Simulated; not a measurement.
Several starts with the same atoms were relaxed. SnH3. Multiplicity 2 throughout.

Calculation: PBE0-D3(BJ)/def2-TZVP with def2 ECPs, unrestricted.

|  | start | first stationary point | final structure | point group | ΔE (kcal/mol) |
|---|---|---|---|---|---|
| A | T-shaped | first-order saddle (D3h; trigonal planar; against the end: sorted bond angles differing by up to 10°) | same bonds, pyramidal, angles summing to 329° | C3v | 0.0 |
| B | trigonal planar | first-order saddle (D3h; trigonal planar; against the end: sorted bond angles differing by up to 10°) | same bonds, pyramidal, angles summing to 329° | C3v | 0.0 |
| C | pyramidal, angles summing to 284° | minimum | same bonds, pyramidal, angles summing to 329° | C3v | 0.0 |

A symmetric start tends to keep its symmetry and may stop on a saddle point; such points were followed down their imaginary modes. ΔE is the electronic energy of the final structure above the lowest one found. Bonds are judged by distance (1.2 times the sum of covalent radii, 1.32 for bridging hydrogen, 1.5 where pieces are held stiffly; atoms across a flat four-ring of two O, N, S or halogen bridges, and doubly bridged s-block atoms, are not joined). An optimiser finds the nearest stationary point, so a lower structure may exist.
Spin–orbit coupling is left out, which matters for heavy atoms.
